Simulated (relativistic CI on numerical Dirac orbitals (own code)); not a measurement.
# Inner-shell lines of Ga10+

These numbers are calculated, not measured: Dirac-Coulomb-Breit CI, separate exchange-only KLI orbitals for each configuration, model QED (radiative potential, 1s self-energy scaled to tabulated hydrogen-like ionisation energies), valence Slater integrals scaled by 0.85 (own radial code, finite nucleus).

Configuration list (outside the closed core 1s2 2p6 3s2 3p6): 2s2 3d3, 2s 3d3 4p. Levels of other configurations are missing.

The table holds the strongest lines. The upper levels have an inner-shell vacancy. Auger decay, open to those above the ionisation limit, is not computed, and radiative decays to configurations outside the model are missing too. Absolute energies can be off by a few tenths of a per cent, so close lines can change order. LS names give the leading component, which can be well under half, for lower levels too. Brackets number the levels in order of energy.

```csv
λ (Å),Upper,Lower,A (s⁻¹),gA (s⁻¹)
8.56715,2s 3d3 4p 4G°_11/2 [45],2s2 3d3 4F_9/2 [4],1.31e+12,1.57e+13
8.56691,2s 3d3 4p 4G°_9/2 [43],2s2 3d3 4F_7/2 [3],1.42e+12,1.42e+13
8.56625,2s 3d3 4p 4G°_7/2 [42],2s2 3d3 4F_5/2 [2],1.18e+12,9.40e+12
8.56341,2s 3d3 4p 4F°_9/2 [48],2s2 3d3 4F_9/2 [4],1.50e+12,1.50e+13
8.56156,2s 3d3 4p 4D°_7/2 [75],2s2 3d3 4P_5/2 [8],1.37e+12,1.09e+13
8.55937,2s 3d3 4p 2H°_11/2 [109],2s2 3d3 2H_11/2 [13],1.04e+12,1.25e+13
8.55883,2s 3d3 4p 2H°_9/2 [110],2s2 3d3 2H_9/2 [12],9.71e+11,9.71e+12
8.55586,2s 3d3 4p 2G°_9/2 [96],2s2 3d3 2G_9/2 [9],1.12e+12,1.12e+13
8.55572,2s 3d3 4p 2G°_7/2 [88],2s2 3d3 2G_7/2 [7],1.10e+12,8.80e+12
8.55482,2s 3d3 4p 2H°_11/2 [97],2s2 3d3 2G_9/2 [9],8.92e+11,1.07e+13
8.55476,2s 3d3 4p 2H°_9/2 [95],2s2 3d3 2G_7/2 [7],1.60e+12,1.60e+13
8.55437,2s 3d3 4p 2F°_7/2 [100],2s2 3d3 2G_9/2 [9],1.12e+12,8.96e+12
8.55427,2s 3d3 4p 2I°_13/2 [133],2s2 3d3 2H_11/2 [13],1.63e+12,2.28e+13
8.55359,2s 3d3 4p 2I°_11/2 [134],2s2 3d3 2H_9/2 [12],1.49e+12,1.79e+13
8.55024,2s 3d3 4p 2G°_9/2 [193],2s2 3d3 2F_7/2 [16],1.42e+12,1.42e+13
8.54926,2s 3d3 4p 2F°_7/2 [222],2s2 3d3 2D_5/2 [18],1.71e+12,1.37e+13
8.54915,2s 3d3 4p 2G°_7/2 [197],2s2 3d3 2F_5/2 [17],1.48e+12,1.19e+13
8.54805,2s 3d3 4p 2F°_5/2 [224],2s2 3d3 2D_3/2 [19],1.66e+12,9.97e+12
8.53284,2s 3d3 4p 2G°_9/2 [186],2s2 3d3 2H_11/2 [13],8.86e+11,8.86e+12
8.5279,2s 3d3 4p 4G°_11/2 [130],2s2 3d3 4F_9/2 [4],7.73e+11,9.28e+12
```

The calculation behind this took 0.26 s (wall time) on one thread (processor not recorded).
